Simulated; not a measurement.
Reactions of FGe2H5 (`[F][GeH2][GeH3]`).

Program: an electronic-structure code. Geometries: PBE0-D4/def2-TZVP. ΔE: electronic, gas phase. CBS: MP2 limit from def2 TZ/QZ plus the TZ coupled-cluster correction, frozen cores. This one scheme is used for every species. For Ge outer-core shells are correlated without core-valence functions, which leaves a few kJ/mol of doubt a bond. Scalar relativity is left out up to krypton. Each species was taken in one conformer, which may not be the lowest.

```json
{"reaction": "`[F][GeH2][GeH3]` + `N=C=S` → `S=C=[N][GeH3]` + `[F][GeH3]`", "HF/CBS(def2) (kcal/mol)": "-12.7", "CCSD(T)/CBS(def2) (kcal/mol)": "-5.2"}
{"reaction": "`[F][GeH2][GeH3]` + `O[Si]O` → `[OH][GeH2][GeH2][F]` + `O[SiH]`", "HF/CBS(def2) (kcal/mol)": "35.5", "CCSD(T)/CBS(def2) (kcal/mol)": "36.9"}
{"reaction": "`[F][GeH2][GeH3]` + `O[Si](F)(Cl)Cl` → `F[Si](Cl)(Cl)[O][GeH3]` + `[F][GeH3]`", "HF/CBS(def2) (kcal/mol)": "-10.0", "CCSD(T)/CBS(def2) (kcal/mol)": "-4.0"}
{"reaction": "`[F][GeH2][GeH3]` + `F[B]1[CH2][GeH2]1` → `[F][GeH]([F])[GeH3]` + `[BH]1[CH2][GeH2]1`", "HF/CBS(def2) (kcal/mol)": "10.0", "CCSD(T)/CBS(def2) (kcal/mol)": "9.1"}
{"reaction": "`[F][GeH2][GeH3]` + `NCO[SiH3]` → `[F][GeH2][O][SiH3]` + `N[CH2][GeH3]`", "HF/CBS(def2) (kcal/mol)": "-15.7", "CCSD(T)/CBS(def2) (kcal/mol)": "-15.0"}
{"reaction": "`[F][GeH2][GeH3]` + `C[SiH3]` → `[F][GeH2][CH2][SiH3]` + GeH₄", "HF/CBS(def2) (kcal/mol)": "6.5", "CCSD(T)/CBS(def2) (kcal/mol)": "5.8"}
{"reaction": "`[F][GeH2][GeH3]` + `CCCN` → `[CH3][GeH]([F])[GeH3]` + `CCN`", "HF/CBS(def2) (kcal/mol)": "-8.1", "CCSD(T)/CBS(def2) (kcal/mol)": "-10.1"}
{"reaction": "`[F][GeH2][GeH3]` + H₂O → `[OH][GeH3]` + `[F][GeH3]`", "HF/CBS(def2) (kcal/mol)": "-3.3", "CCSD(T)/CBS(def2) (kcal/mol)": "3.2"}
{"reaction": "`[F][GeH2][GeH3]` + `O[CH2][GeH2][SiH3]` → `[SiH3][GeH2][GeH2][GeH3]` + `OCF`", "HF/CBS(def2) (kcal/mol)": "7.1", "CCSD(T)/CBS(def2) (kcal/mol)": "4.1"}
{"reaction": "`[F][GeH2][GeH3]` + `CC(C)=CCl` → `[Cl][GeH2][GeH3]` + `CC(C)=CF`", "HF/CBS(def2) (kcal/mol)": "-2.6", "CCSD(T)/CBS(def2) (kcal/mol)": "0.2"}
```

Largest T1 diagnostic: 0.019, for `N=C=S`.

Wall times of runs on species here (3 to 14 atoms): PBE0-D4/def2-TZVP relaxation (29 runs), 0.8 s to 4 min each on 2 to 4 threads, plus one NVIDIA H100 GPU for 4 of the runs; PBE0-D4/def2-TZVP vibrational analysis (23 runs), 0.8 s to 2.6 min each on 2 to 4 threads, plus one NVIDIA H100 GPU for 3 of the runs. They ran on various AMD EPYC, Arm Neoverse and Intel Xeon processors (where recorded). Some hosts and some GPUs were shared, and the program was a development build.
